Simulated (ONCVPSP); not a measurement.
LDA (Perdew-Wang 92) ONCV dataset for I, fully relativistic all-electron reference.

* Element: I (Z = 53)
* Generator: ONCVPSP 4.0.1
* Type: optimised norm-conserving Vanderbilt (ONCV)
* Functional: LDA (Perdew-Wang 92)
* Relativity: fully relativistic
* Frozen core: [Kr] 4d10
* Valence charge: 7
* Reference configuration: 5s2 5p5
* Partial waves: 5s: rc 1.85 bohr, ncon 3, nbas 6, qcut 3.7 1/bohr, 3 projectors, debl 3.8 Ha; 5p: rc 1.60 bohr, ncon 4, nbas 8, qcut 6.1 1/bohr, 1 projector; d scattering state at 0.16 Ha: rc 1.45 bohr, ncon 4, nbas 8, qcut 6.3 1/bohr, 3 projectors, debl 0.4 Ha
* Local potential: polynomial inside 1.00 bohr (lpopt 5, dvloc0 4 Ha)
* Core correction: Teter function, parameters optimised by the program

Open shells are filled in proportion to 2j + 1.

Question: Does this generation succeed?

Answer: No. ONCVPSP 4.0.1 stopped with "ERROR pspot: first pseudo wave function has node, program will stop": the optimised pseudo-wave of the first projector has a node, so the radial equation cannot be inverted for a potential. It happened in the d channel.

Timing: the ONCVPSP run behind this lasted 1.8 s of wall time on one thread (processor not recorded).
